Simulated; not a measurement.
`C#[C][Ti]([OH])([OH])[OH]` + H₂O → `[OH][Ti]([OH])([OH])[OH]` + acetylene  (formal hydrolysis of a Ti–C bond)

Computed with an electronic-structure code on PBE0-D4/def2-TZVP structures; ΔE is electronic, products minus reactants. CCSD(T)/CBS is the MP2 limit (def2-TZVPP, def2-QZVPP) plus CCSD(T) − MP2 in def2-TZVPP, frozen cores. This one scheme is used for every species. Functionals use def2-TZVPP. B3LYP here is the variant with VWN-RPA as its local correlation; programs differ in this. For Ti outer-core shells are correlated without core-valence functions, which leaves a few kJ/mol of doubt a bond. Scalar relativity is left out up to krypton. Each species was taken in one conformer, which may not be the lowest.

```json
{"level": "B3LYP-D4", "ΔE (kJ/mol)": "-91.0"}
{"level": "r2SCANh-D4", "ΔE (kJ/mol)": "-91.3"}
{"level": "r2SCANh", "ΔE (kJ/mol)": "-92.2"}
{"level": "HF/def2-QZVPP", "ΔE (kJ/mol)": "-92.9"}
```

(1) What does CCSD(T)/CBS give? (Best estimate.)

(2) What do rigid-rotor, harmonic-oscillator terms from PBE0-D4/def2-TZVP frequencies (298.15 K, 1 bar) make of the CCSD(T)/CBS value? (Best estimate.)

Largest T1 diagnostic among the species: 0.024, so the coupled-cluster value is less sure than usual.

Answers

(1) The program gave: -83.1 kJ/mol. The listed levels differ from it by -7.9, -8.2, -9.1, -9.8 kJ/mol.

(2) The calculation gave: ΔZPE = +1.5 kJ/mol, ΔH = -84.9 kJ/mol, ΔS = -26 J/(mol·K), ΔG = -77.1 kJ/mol.

In def2-TZVPP, CCSD(T) changes the Hartree–Fock value by +10.1 kJ/mol (the triples alone add +3.2 kJ/mol) and MP2 changes it by +11.2 kJ/mol. The D4 term adds +3.3 kJ/mol with B3LYP and +2.0 kJ/mol with PBE0; it sums over pairs of atoms, weighted by their polarisabilities, and B3LYP, whose exchange is more repulsive, gets the larger term.

CCSD(T)/CBS has its own doubt, a few kJ/mol and more with outer-core shells, so smaller differences from it don't rank the levels.

Wall times of runs on species here (3 to 10 atoms): PBE0-D4/def2-TZVPP single point (4 runs), 0.2 to 3 s each on 2 to 8 threads; r2SCANh-D4/def2-TZVPP single point (4 runs), 0.4 to 4.8 s each on 2 to 8 threads; MP2/def2-QZVPP single point (2 runs), 16 to 18 s each on 4 to 8 threads; CCSD(T)/def2-TZVPP single point (4 runs), 0.3 s to 4.9 min each on 2 to 8 threads. They ran on Arm Neoverse V1 or Arm Neoverse V2 (where recorded). Some hosts were shared, so the times are rough. The program was a development build.
